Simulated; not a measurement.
Program: an electronic-structure code.

The input (input.yaml):

```yaml
crystal:
  periodic: [false, false, false]
  atoms:
    - { symbol: Ge, position_ang: [-0.064006, -0.444128, -0.152178] }
    - { symbol: H, position_ang: [0.185068, -0.862663, 1.308871] }
    - { symbol: H, position_ang: [1.235162, -0.311867, -0.947375] }
    - { symbol: O, position_ang: [-0.799975, 1.195656, -0.204163] }
    - { symbol: H, position_ang: [-1.705316, 1.212231, 0.125766] }
    - { symbol: H, position_ang: [-1.040359, -1.432312, -0.823697] }
    - { symbol: S, position_ang: [1.798321, 2.562806, 1.333801] }
    - { symbol: H, position_ang: [1.267496, 2.245625, 2.532979] }
    - { symbol: H, position_ang: [0.624108, 2.332952, 0.689098] }
basis:
  gaussian: { orbitals: def2-SVP }
hamiltonian:
  xc: pbe0
  dispersion: d4
neb:
  order_check: false
  images: 5
  f_tol: 0.05
  max_iterations: 8
  final_atoms:
    - { symbol: H, position_ang: [2.4513477, -0.0872372, 1.90429483] }
    - { symbol: H, position_ang: [0.69349555, 2.38810898, 1.29214353] }
    - { symbol: S, position_ang: [-0.15787821, 1.4802538, 1.82002823] }
    - { symbol: H, position_ang: [-1.3938635, -0.76244451, 0.24937321] }
    - { symbol: H, position_ang: [-2.14783791, 1.88803946, -0.932862] }
    - { symbol: O, position_ang: [-1.32878883, 1.51900559, -1.2819812] }
    - { symbol: H, position_ang: [0.79518504, 0.07929158, -0.82241379] }
    - { symbol: H, position_ang: [3.10456108, -0.45247576, 1.75600551] }
    - { symbol: Ge, position_ang: [-0.51572191, 0.44575805, -0.12148633] }
  initial_path: idpp
```

Launched with:

```bash
$ dft run input.yaml --threads 2 --pin off --max-ram 3072MiB --backend cpu --events-out ev --progress --plain --runs-dir out
```

**Question.** Does this input run?

**Answer.** The program refused the input.

```
Error: 6 input errors — fix all and re-run
  1. invalid value for `neb.final_atoms`: atom 0 is H but atom 0 of crystal.atoms is Ge — the final endpoint must list the same atoms in the same order
  2. invalid value for `neb.final_atoms`: atom 2 is S but atom 2 of crystal.atoms is H — the final endpoint must list the same atoms in the same order
  3. invalid value for `neb.final_atoms`: atom 3 is H but atom 3 of crystal.atoms is O — the final endpoint must list the same atoms in the same order
  4. invalid value for `neb.final_atoms`: atom 5 is O but atom 5 of crystal.atoms is H — the final endpoint must list the same atoms in the same order
  5. invalid value for `neb.final_atoms`: atom 6 is H but atom 6 of crystal.atoms is S — the final endpoint must list the same atoms in the same order
  6. invalid value for `neb.final_atoms`: atom 8 is Ge but atom 8 of crystal.atoms is H — the final endpoint must list the same atoms in the same order
```

Timing: the PBE0-D4/def2-SVP path search behind this (9 atoms in its input) lasted 0.04 s of wall time on 2 threads of Intel Xeon Platinum 8259CL (Skylake/Cascade Lake). The host was shared, and the program was a development build.
